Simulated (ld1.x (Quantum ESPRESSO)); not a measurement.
# sulfur: ultrasoft pseudisation with LDA (PZ), non-relativistic reference atom.

The input file (ld1.x (Quantum ESPRESSO) 7.5):

```
&input
   title='S', zed=16., rel=0, dft='PZ', iswitch=3,
   config='[Ne] 3s1 3p5',
   nld=2, rlderiv=1.85, eminld=-3.0, emaxld=5.0, deld=0.02
 /
 &inputp
   pseudotype=3, tm=.true., lloc=-1, rcloc=1.25,
   nlcc=.true., new_core_ps=.true., rcore=0.65,
   which_augfun='PSQ', rmatch_augfun_nc=.true.,
   file_pseudopw='S.UPF', file_wfcaegen='ae.wfc', file_wfcncgen='nc.wfc', file_beta='beta', file_chi='chi', file_wfcusgen='us.wfc'
 /
4
3S  1  0   1.00   0.00  0.85  1.00  0.0
3S  1  0   0.00  -0.70  0.85  1.00  0.0
3P  2  1   5.00   0.00  1.60  1.70  0.0
3P  2  1   0.00   2.05  1.60  1.70  0.0
 &test
   configts(1)='3s1 3p5'
 /
```

Command:

```bash
ld1.x < S.in > S.out
```

Output (shortened: banner, matrices, multipoles, cross overlaps and the repeated all-electron block are left out):

```
[... start of the log left out ...]
      Wfc-us  3P rcutus= 1.695  Estimated cut-off energy=    34.64 Ry

     Q pseudized with Bessel functions
     Expected ecutrho=     243.0162 due to l1=  0   l2=  1

       Warning: n=1, l=0 expected 0 nodes, found 1
       Setting wfc to zero for this iteration
       (This warning will only be printed once per wavefunction)

       Zero norm: self consistency problem; state:  1 (l=  0, j=0.0)

     ------------------- End of pseudopotential generation -------------------

     Computing logarithmic derivative in   1.86112
       Zero norm: self consistency problem; state:  1 (l=  0, j=0.0)
       Zero norm: self consistency problem; state:  1 (l=  0, j=0.0)
       Zero norm: self consistency problem; state:  1 (l=  0, j=0.0)

       Warning: n=2, l=1 expected 0 nodes, found 1
       Setting wfc to zero for this iteration
       (This warning will only be printed once per wavefunction)

       Zero norm: self consistency problem; state:  2 (l=  1, j=0.0)
       Zero norm: self consistency problem; state:  1 (l=  0, j=0.0)
       Zero norm: self consistency problem; state:  2 (l=  1, j=0.0)
       Zero norm: self consistency problem; state:  1 (l=  0, j=0.0)
       Zero norm: self consistency problem; state:  2 (l=  1, j=0.0)
       Zero norm: self consistency problem; state:  1 (l=  0, j=0.0)
       Zero norm: self consistency problem; state:  2 (l=  1, j=0.0)

 %%%%%%%%%%%%%%%%%%%%%%%%%%%%%%%%%%%%%%%%%%%%%%%%%%%%%%%%%%%%%%%%%%%%%%%%%%%%%%
     Error in routine run_pseudo (1):
     Errors in PS-KS equation
 %%%%%%%%%%%%%%%%%%%%%%%%%%%%%%%%%%%%%%%%%%%%%%%%%%%%%%%%%%%%%%%%%%%%%%%%%%%%%%

     stopping ...
```

The run stopped because the pseudo-atom solver did not find the valence states with the expected number of nodes, which is the usual sign of a ghost state.

The run took about 0.25 s on one core of a shared server CPU.
